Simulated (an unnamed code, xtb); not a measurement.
One start relaxed at several levels (xtb for GFN2-xTB, else the unnamed code in def2-TZVP; the unnamed code runs restricted): H8O3Si3 (intended: SMILES O[SiH2]O[Si@H](O)[SiH3]), positions of Si2 and O3 exchanged.

```xyz
14

O      2.0453    -1.1529     0.2681
Si     0.0380     0.4027     1.4891
O      0.6496    -1.1957     1.2667
Si    -0.9765     0.7871     0.1445
O     -2.2252    -0.3783    -0.0427
Si     0.1832     0.9940    -1.7613
H      2.6303    -0.4711     0.6847
H      1.0268    -1.7394     2.5797
H     -0.3504    -2.1052     0.6843
H     -1.6018     2.0914     0.4083
H     -2.7235    -0.3498     0.8126
H      0.7357    -0.3129    -2.1464
H      1.2789     1.9539    -1.5628
H     -0.7103     1.4761    -2.8247
```
Charge 0, spin multiplicity 1.

Bonds are judged by distance (1.2 times the sum of covalent radii, 1.32 for bridging hydrogen, 1.5 where pieces are held stiffly; atoms across a flat four-ring of two O, N, S or halogen bridges, and doubly bridged s-block atoms, are not joined).

| level | first stationary point | lowering from it (kcal/mol) | final structure | point group | O–Si bonds (Å) | Si–Si bonds (Å) | O–H bonds (Å) | lowest mode (cm⁻¹) | rough cost (core-s, shared machine) |
|---|---|---|---|---|---|---|---|---|---|
| GFN2-xTB | minimum of the loosely bound pieces | 0.0 | complex of H6O2Si3 + H2O (closest contact O···H 1.8 Å) | C1 | 1.659 to 1.695 | 2.299 to 2.338 | 0.951 to 0.970 | 37 | - |
| PBE | minimum | 0.0 | lost Si–H, Si–H, O–Si; formed Si–Si, O–H, O–H (bonds: 4 H–O, 4 H–Si, 3 O–Si, 2 Si–Si) | C1 | 1.727 to 2.090 | 2.361 to 2.483 | 0.969 to 1.014 | 35 | 1000 |
| PBE0 | minimum | 0.0 | lost Si–H, Si–H, O–Si; formed Si–Si, O–H, O–H (bonds: 4 H–O, 4 H–Si, 3 O–Si, 2 Si–Si) | C1 | 1.705 to 2.051 | 2.351 to 2.458 | 0.958 to 0.994 | 31 | 2000 |

GFN2-xTB: Another start of this set ends 109.6 kcal/mol lower at this level (the intended structure, SMILES O[SiH2]O[Si@H](O)[SiH3]; C1).
GFN2-xTB: Distances between the pieces and their soft modes are only loosely converged.
PBE: Another start of this set ends 73.6 kcal/mol lower at this level (the intended structure, SMILES O[SiH2]O[Si@H](O)[SiH3]; C1).
PBE0: Another start of this set ends 80.8 kcal/mol lower at this level (the intended structure, SMILES O[SiH2]O[Si@H](O)[SiH3]; C1).
